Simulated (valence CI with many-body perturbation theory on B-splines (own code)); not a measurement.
Isoelectronic trend, 5 electrons, C+ to Rg106+

Method: valence CI with perturbative core correlation (CI+MBPT): three valence electrons over a frozen Dirac-Fock core [He], a basis of 11 s, 11 p, 9 d, 7 f, 5 g, 2 h, 1 i functions for each j, with the one-electron correlation potential Σ1, the two-electron term Σ2, the three-electron term Σ3, Breit, model QED; selected CI, second order for the rest (own B-spline code, finite nucleus). Basis and details of the method differ along the sequence, and some ions are missing.

Excitation energies in eV above the lowest level of each ion. Labels name the leading LS component, so a column can jump where levels mix; a blank means that no level of the computed list carries the label, and where several do, the lowest of them is shown. The ionisation energies from NIST are mostly theoretical or semi-empirical. By estimate, excited configurations hold to about 0.1 % in light ions and 0.5 % in heavy ones, terms of the ground configuration to 0.5 to 2 %, and small fine-structure intervals to 10 cm⁻¹ or more; near the neutral end and where shells cross, configurations can be misplaced by 0.1 to 0.6 eV.

```tsv
Ion	Lowest level	IE (eV)	IE, NIST (eV)	2s 2p2 4P_1/2	2s 2p2 4P_3/2	2s 2p2 2D_3/2	2s 2p2 2P_1/2	2s 2p2 2S_1/2	2p3 2P°_3/2	2s 2p2 2P_3/2
C+	2s2 2p 2P°_1/2	24.378	24.3831	5.327	5.330	9.296	13.73	11.97		13.73
Si9+	2s2 2p 2P°_1/2	401.34	401.38	19.95	20.25	35.70	48.38	45.61	80.29	48.88
Sc16+	2s2 2p 2P°_1/2	1093.6	1093.5 ± 0.4	35.73	38.03	64.07	84.63	78.45	141.7	86.20
Ni23+	2s2 2p 2P°_1/2	2130.9	2130.5 ± 0.9	56.70	66.89	104.6	118.5	140.1	232.2	141.8
Br30+	2s2 2p 2P°_1/2	3524.2	3523.1 ± 2.2	82.57	116.2	166.1	176.0	233.7	381.9	235.0
Tc38+	2s2 2p 2P°_1/2	5572	5570 ± 4	115.2	214.6	278.1	282.9	422.0	407.3	423.2
Sn45+	2s2 2p 2P°_1/2	7785.7	7790 ± 4	145.3	357.5	432.6	434.2	698.7	590.1	699.8
La52+	2s2 2p 2P°_1/2	10422	10426 ± 4	177.5	578.3	665.1	664.6	1130	853.8	1131
Gd59+	2s2 2p 2P°_1/2	13515	13521 ± 7	212.9	908.5	1007	1005	1777	1230	1778
Lu66+	2s2 2p 2P°_1/2	17112	17120 ± 40	252.6	1389	1499	1497	2722	1762	2723
Pt73+	2s2 2p 2P°_1/2	21273	21280 ± 90	297.8	2074	2197	2195	4074	2505	4074
Rn81+	2s2 2p 2P°_1/2	26822	26830 ± 160	356.3	3202	3339	3338	6303	3704	6304
Bk92+	2s2 2p 2P°_1/2	36143	36200 ± 400	447.2	5635	5793	5794	11140	6247	11140
Rf99+	2s2 2p 2P°_1/2	43378	43400 ± 500	497.8	7968	8140	8143	15800	8643	15800
Rg106+	2s2 2p 2P°_1/2	51966		509.8	11200	11390	11390	22320	11900	22320
```

Problem. Does the computed ground configuration or its J change in this range?

Solution. No, it stays 2s2 2p with J = 1/2; its leading component is 94 % 2P° at the start and 100 % 2P° at the end, where the leading jj configuration holds 100 %.

Shares of the ionisation energy in eV, for some of the ions:

```tsv
Ion	Σ1	Σ2	Σ3	Breit	QED
C+	0.109	-0.0259	-0.00528	-0.00250	0.000477
Sc16+	0.296	-0.0564	-0.0313	-0.494	0.0215
Br30+	0.346	-0.0649	-0.0390	-2.74	0.0721
Sn45+	0.401	-0.0736	-0.0459	-8.85	0.0792
Gd59+	0.472	-0.0827	-0.0562	-20.2	-0.235
Pt73+	0.577	-0.0943	-0.0747	-40.2	-1.58
Bk92+	0.855	-0.120	-0.129	-90.7	-8.71
Rg106+	1.30	-0.149	-0.230	-161	-25.8
```

Time and hardware: 15 timed runs behind this took 83 s to 2.4 min of wall time each (median 1.9 min), on one thread of various AMD EPYC, Arm Neoverse and Intel Xeon processors. The hosts were shared with other jobs, which can slow a run.
